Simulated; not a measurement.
Seven cases of atomisation energy with Al to Br (electronic energies, kcal/mol); geometries: B3LYP-D3(BJ)/def2-TZVP. The cases were drawn at random from those of this class that have a high level and all functionals. Left out are anions, K, Ca, elements past Kr, ionisation of Li, Na and Mg, and pi-pi* triplets of linear molecules. Runs that doubt their state, and full CI more than 15 mEh from coupled cluster, are set aside; a case stays where another high level and all functionals remain. AFQMC serves as high level only in triple zeta or larger, with a steady walk, a bar under 0.8 kcal/mol and agreement with other high levels or trials where they ran; where none ran, an unstable determinant or (outside 3d species) a high T1 diagnostic also bars it, so strongly correlated cases are thinned. No case was kept or dropped by the size of a functional's miss. High levels with a bar over 0.5 kcal/mol are left out too, and the seventh case lies inside the range of the six. Affinities count positive where energy is released, gaps as the second state minus the first. PBE0 is by the program in def2-TZVPD. High levels: P = CCSD(T)/CBS(cc-pV(Q+d)Z,cc-pV(5+d)Z) + [CCSDT(Q) - CCSD(T)]/cc-pV(T+d)Z + core + X2C; Q = CCSD(T)/CBS(cc-pV(T+d)Z,cc-pV(Q+d)Z) + [CCSDT(Q) - CCSD(T)]/cc-pV(D+d)Z + core + X2C; R = CCSD(T)/CBS(cc-pV(T+d)Z,cc-pV(Q+d)Z) + [CCSDT(Q) - CCSD(T)]/cc-pV(T+d)Z + core + X2C; S = CCSD(T)/CBS(cc-pVQZ,cc-pV5Z) + [CCSDT(Q) - CCSD(T)]/cc-pVTZ + [CCSDTQ - CCSDT(Q)]/cc-pVDZ; T = CCSD(T)/CBS(cc-pVTZ,cc-pVQZ) + [CCSDT(Q) - CCSD(T)]/cc-pVDZ; U = CCSD(T)/CBS(def2-TZVPP,def2-QZVPP) + [CCSDT(Q) - CCSD(T)]/def2-QZVPP + [CCSDTQ - CCSDT(Q)]/def2-SVP. Open shells are spin-unrestricted; no spin-orbit coupling. Correlated methods leave the cores frozen (noble-gas shells, and filled d and f shells in the p block). Rows without X2C or -DK are non-relativistic. CBS(X,Y): correlation extrapolated as X^-3, Hartree-Fock from the larger set (Q,5: extrapolated as (X+1)exp(-9√X)). A bracket is a step between two methods taken in the basis named. The functionals are non-relativistic, so their misses hold any scalar relativity. 'core' is core correlation in cc-pwCVTZ (1s frozen past Ne), 'X2C' scalar relativity in cc-pVTZ-DK, both at CCSD(T). Where a partner has so few electrons that a lower coupled-cluster level is exact, that level stands in. Spin-orbit terms, left out, reach several kcal/mol for Br and I, and more for heavier atoms. The restricted determinant of Cl2Si (Cl[Si]Cl, singlet) is unstable towards broken spin symmetry in at least one set run. H4Si2 ([SiH][SiH3]) is taken as a triplet, an excited state: its singlet lies lower. The state is the lowest triplet solution found. GaCl is likewise taken as an excited triplet, far above its singlet ground state, so its value is not the atomisation energy of ground-state GaCl.

```json
[
 {"case": "SiCl2 (SMILES Cl[Si]Cl)", "PBE0": "205.7", "level": "P", "high level": "209.1"},
 {"case": "CH3NOSi (SMILES O=C=N[SiH3])", "PBE0": "663.7", "level": "Q", "high level": "666.0"},
 {"case": "Si2H4 (SMILES [SiH][SiH3], triplet)", "PBE0": "347.9", "level": "R", "high level": "351.9"},
 {"case": "GaCl (SMILES [Cl][Ga], triplet)", "PBE0": "32.7", "level": "U", "high level": "35.4"},
 {"case": "GeBr2 (SMILES [Br][Ge][Br])", "PBE0": "170.2", "level": "S", "high level": "169.9"},
 {"case": "CBr4 (tetrabromomethane, SMILES BrC(Br)(Br)Br)", "PBE0": "266.9", "level": "T", "high level": "263.7"},
 {"case": "AlHF2 (SMILES [F][AlH][F])", "PBE0": "345.8", "level": "P", "high level": "withheld"}
]
```

Problem. Fit a straight line from PBE0 to the high level over the first six rows by least squares, predict the seventh, and compare with the calculation.

Solution. Means: PBE0 281.18, high level 282.67. Sxx = 230733, Sxy = 231031, slope 1.0013, intercept +1.12 kcal/mol; residual standard deviation 3.0 kcal/mol. Seventh row: 1.0013·(345.8) +1.12 = 347.4 kcal/mol. The calculation gave 360.4 kcal/mol: the line differs from it by -13.0, PBE0 itself by -14.6.
